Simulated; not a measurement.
`COB(O)O[SiH3]` + `[CH3][Ga]([SH])[Br]` → `OB(Br)O[SiH3]` + `C[O][Ga]([CH3])[SH]`  (redistribution)

Program: an electronic-structure code. Geometries: PBE0-D4/def2-TZVP. ΔE: electronic, gas phase. CCSD(T)/CBS is the MP2 limit (def2-TZVPP, def2-QZVPP) plus CCSD(T) − MP2 in def2-TZVPP, frozen cores. Functionals use def2-TZVPP. For Br, Ga outer-core shells are correlated without core-valence functions, which leaves a few kJ/mol of doubt a bond. Scalar relativity is left out up to krypton. Each species was taken in one conformer, which may not be the lowest.

```json
{"level": "PBE-D4", "ΔE (kJ/mol)": "110.6"}
{"level": "PBE0-D4", "ΔE (kJ/mol)": "120.6"}
```

(1) What does CCSD(T)/CBS give? (Best estimate.)

Largest T1 diagnostic among the species: 0.013.

Answers

(1) The program gave: +115.5 kJ/mol. The listed levels differ from it by -4.9, 5.1 kJ/mol.

In def2-TZVPP, CCSD(T) changes the Hartree–Fock value by −27.6 kJ/mol (the triples alone add −4.2 kJ/mol) and MP2 changes it by −31.6 kJ/mol. From PBE to PBE0 (25 % exact exchange), in def2-TZVPP and without D4, ΔE moves by +9.8 kJ/mol.

CCSD(T)/CBS has its own doubt, a few kJ/mol and more with outer-core shells, so smaller differences from it don't rank the levels.

Wall-clock time of a run on species here: CCSD(T)/def2-QZVPP single point, 5.4 min. It ran on one NVIDIA H100 GPU, with 2 threads (processor not recorded). Shared GPU; development build.
